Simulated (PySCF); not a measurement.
PySCF job for HP₂, SMILES P#[PH+], charge +1, PBE/def2-TZVPD. Geometry: TPSSh-D3(BJ)/def2-TZVPD. The isomer is the one that the SMILES or the coordinates give; other isomers of the formula were not compared.

```python
import numpy as np
from pyscf import gto, scf, dft, lo
from pyscf.data import radii
from pyscf.prop.polarizability import rks as pol

mol = gto.M(
    atom='''
    P     0.00000000    0.00000000    1.01144373
    P     0.00000000    0.00000000   -0.85977071
    H     0.00000000    0.00000000   -2.27509520
    ''',
    basis='def2-TZVPD',
    charge=1,
    spin=0,
    symmetry=True,
    symmetry_subgroup='C2v',
    max_memory=1600,
    verbose=4,
)
mf = dft.RKS(mol, xc='pbe').density_fit(auxbasis='def2-universal-jkfit')
mf.grids.level = 3
mf.conv_tol = 1e-10
mf.max_cycle = 100
mf.kernel()
mf.analyze()

# [left out here: the lines that compute and print the populations, bond orders and multipoles]
```

It prints:

```
PySCF version 2.14.0

[INPUT] verbose = 4
[INPUT] num. atoms = 3
[INPUT] num. electrons = 30
[INPUT] charge = 1
[INPUT] spin (= nelec alpha-beta = 2S) = 0
[INPUT] symmetry True subgroup C2v
[INPUT] Mole.unit = angstrom
[INPUT] Symbol           X                Y                Z      unit          X                Y                Z       unit  Magmom
[INPUT]  1 P      0.000000000000   0.000000000000   1.011443730000 AA    0.000000000000   0.000000000000   1.911351640109 Bohr   0.0
[INPUT]  2 P      0.000000000000   0.000000000000  -0.859770710000 AA    0.000000000000   0.000000000000  -1.624731171823 Bohr   0.0
[INPUT]  3 H      0.000000000000   0.000000000000  -2.275095200000 AA    0.000000000000   0.000000000000  -4.299306835313 Bohr   0.0

nuclear repulsion = 71.6533006677498
point group symmetry = Coov, use subgroup C2v
symmetry origin: [0.00000000e+00 0.00000000e+00 6.09589076e-09]
symmetry axis x: [1. 0. 0.]
symmetry axis y: [0. 1. 0.]
symmetry axis z: [0. 0. 1.]
num. orbitals of irrep A1 = 43
num. orbitals of irrep A2 = 8
num. orbitals of irrep B1 = 22
num. orbitals of irrep B2 = 22
number of shells = 35
number of NR pGTOs = 149
number of NR cGTOs = 95
basis = def2-TZVPD
ecp = {}


[settings echo left out]
init E= -683.128291410484
HOMO (B1) = -0.297094126847  LUMO (B2) = -0.144912045882672  gap/eV = 4.14109
cycle= 1 E= -682.620028460618  delta_E= 0.508  |g|= 0.296  |ddm|= 1.61
HOMO (B1) = -0.522828251578972  LUMO (B2) = -0.385329620036271  gap/eV = 3.74153
cycle= 2 E= -682.509668218876  delta_E= 0.11  |g|= 0.601  |ddm|= 0.683
HOMO (B1) = -0.524554828258495  LUMO (B1) = -0.385336741595273  gap/eV = 3.78832
cycle= 3 E= -682.55595647654  delta_E= -0.0463  |g|= 0.492  |ddm|= 0.79
HOMO (B2) = -0.522600897217779  LUMO (B1) = -0.380213274750501  gap/eV = 3.87456
cycle= 4 E= -682.641275987611  delta_E= -0.0853  |g|= 0.04  |ddm|= 0.405
HOMO (B1) = -0.514394552293798  LUMO (B2) = -0.374825664719446  gap/eV = 3.79786
cycle= 5 E= -682.641706252729  delta_E= -0.00043  |g|= 0.0115  |ddm|= 0.0503
HOMO (B1) = -0.51519648921161  LUMO (B1) = -0.375124852781988  gap/eV = 3.81154
cycle= 6 E= -682.641746915033  delta_E= -4.07e-05  |g|= 0.00103  |ddm|= 0.0108
HOMO (B1) = -0.515221092540576  LUMO (B2) = -0.375114690495702  gap/eV = 3.81249
cycle= 7 E= -682.641747260504  delta_E= -3.45e-07  |g|= 0.000533  |ddm|= 0.00218
HOMO (B1) = -0.515226497883738  LUMO (B1) = -0.375121657007654  gap/eV = 3.81245
cycle= 8 E= -682.641747391441  delta_E= -1.31e-07  |g|= 3.41e-05  |ddm|= 0.000677
HOMO (B1) = -0.515225661955526  LUMO (B2) = -0.375119926356755  gap/eV = 3.81247
cycle= 9 E= -682.641747391779  delta_E= -3.39e-10  |g|= 8.87e-06  |ddm|= 4.4e-05
HOMO (B2) = -0.515224586657985  LUMO (B1) = -0.375119221415019  gap/eV = 3.81246
cycle= 10 E= -682.64174739181  delta_E= -3.07e-11  |g|= 4.88e-07  |ddm|= 9.51e-06
HOMO (B1) = -0.51522461993777  LUMO (B1) = -0.375119264543561  gap/eV = 3.81246
Extra cycle  E= -682.641747391811  delta_E= -1.14e-12  |g|= 1.85e-06  |ddm|= 1.8e-06
converged SCF energy = -682.641747391811
**** SCF Summaries ****
Total Energy =                        -682.641747391811123
Nuclear Repulsion Energy =              71.653300667749804
One-electron Energy =                -1078.519058374269662
Two-electron Energy =                  324.224010314708721
Two-electron Coulomb Energy =          370.429025186845820
DFT Exchange-Correlation Energy =      -46.205014872137113
HOMO-LUMO gap [eV] =                     3.812460909101119
Wave-function symmetry = A1
occupancy for each irrep:     A1   A2   B1   B2
                               9    0    3    3
**** MO energy ****
MO #1 (A1 #1), energy= -76.6145696243328 occ= 2
MO #2 (A1 #2), energy= -76.604266618955 occ= 2
MO #3 (A1 #3), energy= -6.61135730140114 occ= 2
MO #4 (A1 #4), energy= -6.61027302396517 occ= 2
MO #5 (B1 #1), energy= -4.82725418606543 occ= 2
MO #6 (B2 #1), energy= -4.82725418606543 occ= 2
MO #7 (A1 #5), energy= -4.82696171201368 occ= 2
MO #8 (B1 #2), energy= -4.82595027725189 occ= 2
MO #9 (B2 #2), energy= -4.82595027725189 occ= 2
MO #10 (A1 #6), energy= -4.82298161909643 occ= 2
MO #11 (A1 #7), energy= -0.901927053149304 occ= 2
MO #12 (A1 #8), energy= -0.757524900008862 occ= 2
MO #13 (A1 #9), energy= -0.586105006923733 occ= 2
MO #14 (B1 #3), energy= -0.51522461993777 occ= 2
MO #15 (B2 #3), energy= -0.515224619937771 occ= 2
MO #16 (B1 #4), energy= -0.375119264543561 occ= 0
MO #17 (B2 #4), energy= -0.375119264543557 occ= 0
MO #18 (A1 #10), energy= -0.34397841077778 occ= 0
MO #19 (A1 #11), energy= -0.179940891606694 occ= 0
MO #20 (A1 #12), energy= -0.13465288919512 occ= 0
MO #21 (A2 #1), energy= -0.134652707522442 occ= 0
MO #22 (A1 #13), energy= -0.132473102675552 occ= 0
MO #23 (B1 #5), energy= -0.128470495140554 occ= 0
MO #24 (B2 #5), energy= -0.128470495140556 occ= 0
MO #25 (A1 #14), energy= -0.106362860757848 occ= 0
MO #26 (B1 #6), energy= -0.0328140020960426 occ= 0
MO #27 (B2 #6), energy= -0.0328140020960364 occ= 0
MO #28 (A1 #15), energy= -0.0207369796210504 occ= 0
MO #29 (A2 #2), energy= -0.0207368584266081 occ= 0
MO #30 (B1 #7), energy= 0.00578772938128758 occ= 0
MO #31 (B2 #7), energy= 0.00578772938128935 occ= 0
MO #32 (A1 #16), energy= 0.0137315278423262 occ= 0
MO #33 (A1 #17), energy= 0.0294915932822448 occ= 0
MO #34 (A1 #18), energy= 0.0757012959859793 occ= 0
MO #35 (B1 #8), energy= 0.0969876791228996 occ= 0
MO #36 (B2 #8), energy= 0.0969876791229023 occ= 0
MO #37 (A1 #19), energy= 0.128104966751136 occ= 0
MO #38 (A2 #3), energy= 0.128105381960504 occ= 0
MO #39 (B1 #9), energy= 0.14540584565535 occ= 0
MO #40 (B2 #9), energy= 0.145405845655368 occ= 0
MO #41 (A1 #20), energy= 0.14744731063281 occ= 0
MO #42 (A1 #21), energy= 0.173928231215781 occ= 0
MO #43 (A1 #22), energy= 0.212757426284702 occ= 0
MO #44 (A2 #4), energy= 0.212757832919858 occ= 0
MO #45 (A1 #23), energy= 0.271520537368941 occ= 0
MO #46 (B1 #10), energy= 0.272349607966163 occ= 0
MO #47 (B2 #10), energy= 0.272349607966173 occ= 0
MO #48 (B1 #11), energy= 0.336100767845091 occ= 0
MO #49 (B2 #11), energy= 0.336100767845092 occ= 0
MO #50 (A1 #24), energy= 0.400147882884216 occ= 0
MO #51 (A1 #25), energy= 0.476295182552237 occ= 0
MO #52 (A1 #26), energy= 0.561286309377797 occ= 0
MO #53 (A1 #27), energy= 0.740689057077322 occ= 0
MO #54 (A1 #28), energy= 0.86315188501173 occ= 0
MO #55 (A2 #5), energy= 0.863152471016885 occ= 0
MO #56 (B1 #12), energy= 0.890623904841489 occ= 0
MO #57 (B2 #12), energy= 0.890623904841488 occ= 0
MO #58 (B1 #13), energy= 0.956621473966222 occ= 0
MO #59 (B2 #13), energy= 0.956621473966226 occ= 0
MO #60 (A1 #29), energy= 0.99229843996174 occ= 0
MO #61 (A1 #30), energy= 1.02084588187466 occ= 0
MO #62 (A2 #6), energy= 1.02084677246597 occ= 0
MO #63 (B1 #14), energy= 1.04964037265484 occ= 0
MO #64 (B2 #14), energy= 1.04964037265483 occ= 0
MO #65 (A1 #31), energy= 1.06437867196866 occ= 0
MO #66 (A2 #7), energy= 1.06437968447995 occ= 0
MO #67 (B1 #15), energy= 1.09086212651116 occ= 0
MO #68 (B2 #15), energy= 1.09086212651117 occ= 0
MO #69 (A1 #32), energy= 1.13905259819381 occ= 0
MO #70 (B1 #16), energy= 1.14370844413995 occ= 0
MO #71 (B2 #16), energy= 1.14370844413996 occ= 0
MO #72 (B1 #17), energy= 1.17993324131083 occ= 0
MO #73 (B2 #17), energy= 1.17993324131082 occ= 0
MO #74 (A1 #33), energy= 1.20782020014328 occ= 0
MO #75 (B1 #18), energy= 1.35228972495614 occ= 0
MO #76 (B2 #18), energy= 1.35228972495615 occ= 0
MO #77 (A1 #34), energy= 1.35935183625887 occ= 0
MO #78 (A2 #8), energy= 1.35935290109841 occ= 0
MO #79 (A1 #35), energy= 1.54161675650135 occ= 0
MO #80 (B1 #19), energy= 1.55360966096925 occ= 0
MO #81 (B2 #19), energy= 1.55360966096926 occ= 0
MO #82 (A1 #36), energy= 1.72081270289816 occ= 0
MO #83 (A1 #37), energy= 2.03072197572409 occ= 0
MO #84 (B1 #20), energy= 2.04160667738887 occ= 0
MO #85 (B2 #20), energy= 2.04160667738888 occ= 0
MO #86 (A1 #38), energy= 2.55484354573827 occ= 0
MO #87 (A1 #39), energy= 2.85641092753532 occ= 0
MO #88 (B1 #21), energy= 6.75789245919427 occ= 0
MO #89 (B2 #21), energy= 6.7578924591943 occ= 0
MO #90 (B1 #22), energy= 6.96313898330279 occ= 0
MO #91 (B2 #22), energy= 6.96313898330277 occ= 0
MO #92 (A1 #40), energy= 7.06074584954319 occ= 0
MO #93 (A1 #41), energy= 7.3540795309644 occ= 0
MO #94 (A1 #42), energy= 13.4867454897137 occ= 0
MO #95 (A1 #43), energy= 14.3595004709759 occ= 0
 ** Mulliken pop on meta-lowdin orthogonal AOs  **
 ** Mulliken pop  **
pop of  0 P 1s            1.99997
pop of  0 P 2s            1.99748
pop of  0 P 3s            1.79980
pop of  0 P 4s            0.01065
pop of  0 P 5s            0.00109
pop of  0 P 6s            0.00066
pop of  0 P 2px           1.99974
pop of  0 P 2py           1.99974
pop of  0 P 2pz           1.99976
pop of  0 P 3px           0.86732
pop of  0 P 3py           0.86732
pop of  0 P 3pz           0.89851
pop of  0 P 4px           0.00762
pop of  0 P 4py           0.00762
pop of  0 P 4pz           0.01153
pop of  0 P 5px           0.00010
pop of  0 P 5py           0.00010
pop of  0 P 5pz           0.00167
pop of  0 P 6px           0.00023
pop of  0 P 6py           0.00023
pop of  0 P 6pz           0.00025
pop of  0 P 3dxy          0.00000
pop of  0 P 3dyz          0.01297
pop of  0 P 3dz^2         0.01338
pop of  0 P 3dxz          0.01297
pop of  0 P 3dx2-y2       0.00000
pop of  0 P 4dxy          0.00000
pop of  0 P 4dyz          0.00044
pop of  0 P 4dz^2         0.00042
pop of  0 P 4dxz          0.00044
pop of  0 P 4dx2-y2       0.00000
pop of  0 P 5dxy          0.00000
pop of  0 P 5dyz          0.00043
pop of  0 P 5dz^2         0.00094
pop of  0 P 5dxz          0.00043
pop of  0 P 5dx2-y2       0.00000
pop of  0 P 4f-3          0.00000
pop of  0 P 4f-2          0.00000
pop of  0 P 4f-1          0.00082
pop of  0 P 4f+0          0.00117
pop of  0 P 4f+1          0.00082
pop of  0 P 4f+2          0.00000
pop of  0 P 4f+3          0.00000
pop of  1 P 1s            1.99992
pop of  1 P 2s            1.99234
pop of  1 P 3s            1.38010
pop of  1 P 4s            0.01337
pop of  1 P 5s            0.00023
pop of  1 P 6s            0.00011
pop of  1 P 2px           1.99974
pop of  1 P 2py           1.99974
pop of  1 P 2pz           1.99978
pop of  1 P 3px           1.09279
pop of  1 P 3py           1.09279
pop of  1 P 3pz           1.04216
pop of  1 P 4px           0.00577
pop of  1 P 4py           0.00577
pop of  1 P 4pz           0.01861
pop of  1 P 5px           0.00011
pop of  1 P 5py           0.00011
pop of  1 P 5pz           0.00021
pop of  1 P 6px           0.00025
pop of  1 P 6py           0.00025
pop of  1 P 6pz           0.00075
pop of  1 P 3dxy          0.00000
pop of  1 P 3dyz          0.00686
pop of  1 P 3dz^2         0.00878
pop of  1 P 3dxz          0.00686
pop of  1 P 3dx2-y2       0.00000
pop of  1 P 4dxy          0.00000
pop of  1 P 4dyz          0.00062
pop of  1 P 4dz^2         0.00165
pop of  1 P 4dxz          0.00062
pop of  1 P 4dx2-y2       0.00000
pop of  1 P 5dxy          0.00000
pop of  1 P 5dyz          0.00079
pop of  1 P 5dz^2         0.00013
pop of  1 P 5dxz          0.00079
pop of  1 P 5dx2-y2       0.00000
pop of  1 P 4f-3          0.00000
pop of  1 P 4f-2          0.00000
pop of  1 P 4f-1          0.00234
pop of  1 P 4f+0          0.00660
pop of  1 P 4f+1          0.00234
pop of  1 P 4f+2          0.00000
pop of  1 P 4f+3          0.00000
pop of  2 H 1s            0.77713
pop of  2 H 2s            0.01453
pop of  2 H 3s            0.00195
pop of  2 H 2px           0.00012
pop of  2 H 2py           0.00012
pop of  2 H 2pz           0.00352
pop of  2 H 3px           0.00095
pop of  2 H 3py           0.00095
pop of  2 H 3pz           0.00087
 [note: PySCF takes these on meta-Lowdin orbitals]
 ** Mulliken atomic charges  **
charge of    0P =      0.48340
charge of    1P =      0.31674
charge of    2H =      0.19986

WARN: System has nonzero charge 1; the dipole moment is origin-dependent.
Location of origin: [0. 0. 0.]

Dipole moment(X, Y, Z, Debye):  0.00000,  0.00000, -1.64223
Mulliken charges [0.3539 0.3375 0.3086] spin [0. 0. 0.]
lowdin charges [ 0.5451  0.5185 -0.0636] spin [0. 0. 0.]
meta_lowdin charges [0.4834 0.3167 0.1999] spin [0. 0. 0.]
IAO charges [0.4941 0.3292 0.1768] spin [0. 0. 0.]
bond order P1-P2: Mayer 2.743, Wiberg (Lowdin) 3.507
bond order P1-H3: Mayer 0.103, Wiberg (Lowdin) 0.292
bond order P2-H3: Mayer 0.780, Wiberg (Lowdin) 1.112
dipole / D [ 0.      0.     -1.6422] traceless quadrupole (Buckingham) / D A [[-6.6948  0.      0.    ]
 [ 0.     -6.6948  0.    ]
 [ 0.      0.     13.3895]]
ESP charges [0.566  0.0432 0.3908]
Isotropic polarizability 41.1823154009
Polarizability anisotropy 30.1647960075
```

The calculation finished and met its thresholds.
